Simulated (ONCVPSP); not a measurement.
**PBEsol ONCV dataset for thorium, fully relativistic all-electron reference.**

Th, optimised norm-conserving Vanderbilt (ONCV), made with ONCVPSP 4.0.1 (PBEsol, fully relativistic). Core [Xe] 4f14 5d10, reference 6s2 6p6 6d2 (charge +2). Waves: 6s: rc 2.55 bohr, ncon 4, nbas 7, qcut 5.8 1/bohr, 3 projectors, debl 1.8 Ha; 6p: rc 3.20 bohr, ncon 4, nbas 7, qcut 4 1/bohr, 3 projectors, debl 0.6 Ha; 6d: rc 4.00 bohr, ncon 3, nbas 7, qcut 4.1 1/bohr, 2 projectors, debl 3.1 Ha; f scattering state at 0.26 Ha: rc 4.35 bohr, ncon 4, nbas 7, qcut 2.3 1/bohr, 1 projector. Local part: polynomial inside 2.25 bohr (lpopt 5, dvloc0 -1 Ha). Core correction: Teter function fitted to the true core (icmod 2), fcfact 0.6.

Open shells are filled in proportion to 2j + 1.

In the s channel the program set the typed energies aside and used -2.153, 0.050, 1.850 Ha. In the p channel the program set the typed energies aside and used -1.253, 0.050, 0.650 Ha (j = l + 1/2; the other j can differ). In the f channel the program set the typed energies aside and used -0.596 Ha (j = l + 1/2; the other j can differ).

All-electron outer shells of the reference configuration (PBEsol, scalar-relativistic, ld1.x):

```
shell  level (eV)  outermost node (bohr)  outermost maximum (bohr)
   6p      -36.19                   0.92                      1.67
   6d      -14.90                   1.12                      2.34
```

What the tests gave:

```
Cutoffs needed             : 10 Ha and 12 Ha (the cutoffs (Ha) at which the residual kinetic energy of the hardest occupied pseudo-wave falls to 1 and 0.1 mHa per electron)
Ghost test                 : no bound ghost flagged; GHOST(+) flagged for f7/2 at 20.7 eV, f5/2 at 21.0 eV, p3/2 at 131.5 eV, s at 147.3 eV
Configuration tests        : 1 of 4 tests not solved or not reliable
rms error of d²Exc/dni dnj : 8.77 mHa without and 3.95 mHa with the model core
```

Generation and tests took about 9.8 s on one core of a shared server CPU.
